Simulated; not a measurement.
The gradient vanishes at this geometry of SH4.

```xyz
5

S      0.0000     0.0000     0.0000
H      1.3857     0.0000     0.0000
H      0.0000     1.3857     0.0000
H     -1.3857     0.0000     0.0000
H      0.0000    -1.3857     0.0000
```
Charge 0, spin multiplicity 1.

Question: Minimum or saddle, according to frozen-core CCSD(T)/def2-TZVP, restricted?

Answer: First-order saddle, 470i cm⁻¹. Vibrational wavenumbers (cm⁻¹): 470i, 1055, 1492, 1492, 1812, 2196, 2222, 2222, 2372. The lowest imaginary mode moves mainly H2, H3, H4, H5. Stepping along it and relaxing lowers the energy by 5.21 kJ/mol: the bonds are kept, in a shape that is four-coordinate with largest angles of 157° and 157° (that point against this one: sorted bond angles differing by up to 23°), and the point group is then C4v (minimum).
